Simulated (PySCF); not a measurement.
Isomers of C2H8OSi. All species are isolated molecules in the gas phase. One relaxed conformer stands for each flexible species; it need not be the lowest. Strings in code marks are SMILES.

Computed with PBE-D3(BJ)/def2-TZVP // r2SCAN-D4/def2-TZVP run with PySCF. All candidates: neutral, multiplicity 1. Excitations are Tamm–Dancoff values on a coarser integration grid. The basis has no diffuse functions, so Rydberg states are missing or too high.

The T1 excitation (TDA) comes out as 6.04 eV. The LUMO is -0.24 eV. The HOMO–LUMO gap is 6.17 eV.

**Question.** Identify which member has these values.
A. `C[SiH2]CO` (C–Si–C–O torsion 173°, Si–C–O–H torsion -54°)
B. `OCC[SiH3]` (H–O–C–C torsion -62°, O–C–C–Si torsion -49°)
C. `C[SiH](C)O` (C–Si–O–H torsion 68°)

**Answer.** B, `OCC[SiH3]` (H–O–C–C torsion -62°, O–C–C–Si torsion -49°). The others give `C[SiH](C)O` (C–Si–O–H torsion 68°): 6.45 eV, -0.09 eV, 6.63 eV; `C[SiH2]CO` (C–Si–C–O torsion 173°, Si–C–O–H torsion -54°): 5.37 eV, -0.34 eV, 5.55 eV
